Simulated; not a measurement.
Species: Mn18+. Configuration: [He] 2s2 2p3. Calculated with a radial shooting solver on a logarithmic mesh with Libxc functionals: non-relativistic Kohn-Sham, LDA (Slater exchange, Perdew-Wang correlation), spin-unpolarised, spherical densities, point nucleus.

Unscreened Slater integrals over Kohn-Sham orbitals (eV).

F0(2p,2p): 107.99
F2(2p,2p): 51.562
F0(2p,2s): 98.370
G1(2p,2s): 55.794
F0(2p,1s): 146.53
G1(2p,1s): 26.610
F0(2s,2s): 92.304
F0(2s,1s): 129.21
G0(2s,1s): 12.417
F0(1s,1s): 415.77

Derived for the open shells (J is the average intra-shell exchange parameter used in DFT+U). 2p: J = F2/5 = 10.31 eV.

Run time: the run behind this took 0.04 s of wall time on one thread (processor not recorded).
